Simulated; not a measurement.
Values are calculated unless marked as measured or tabulated.
Task: The table gives one normalised radial function P(r) = r R(r) of Th in [Rn] 6d2 7s2 (r in bohr). Code: a radial shooting solver on a logarithmic mesh with Libxc functionals. Model: scalar-relativistic Kohn-Sham, PBE, spin-polarised, spherical densities, finite nucleus; open shells are filled with parallel spins first (spin-orbit coupling, left out, can overturn this in heavy ions); Fermi nuclear charge, rms radius 5.7848 fm.

r           P
0.002772   0.0379
0.003817   0.0423
0.005257   0.0444
0.007239   0.0419
0.00997    0.0321
0.01373    0.0128
0.01891   -0.0159
0.02604   -0.0476
0.03586   -0.0665
0.04938   -0.0508
0.068      0.0088
0.0944     0.0804
0.13       0.0806
0.179     -0.0269
0.2465    -0.1288
0.3395    -0.0511
0.4676     0.1445
0.6439     0.1538
0.8867    -0.1084
1.221     -0.2934
1.682     -0.0990
2.316      0.3158
3.189      0.5708
4.392      0.5117
6.048      0.2780
8.329      0.0920
11.47      0.0164

Which n and l does it have? It may be an empty orbital.

Result: n = 7, l = 0: the number of nodes gives n - l - 1 = 6, the rise at small r (about r^(l+1), flatter next to the nucleus through relativity) gives l, and the extent must fit the shell. The curve is that of 7s up; the table hardly tells the two spins apart. 7s up: eigenvalue -4.699 eV, 6 radial nodes at r = 0.0160, 0.0655, 0.168, 0.370, 0.791, 1.82 bohr, <r> = 4.01 bohr, 90 % of the charge inside 5.83 bohr.

Cost: the calculation behind this took 0.34 s of wall time on one thread (processor not recorded).
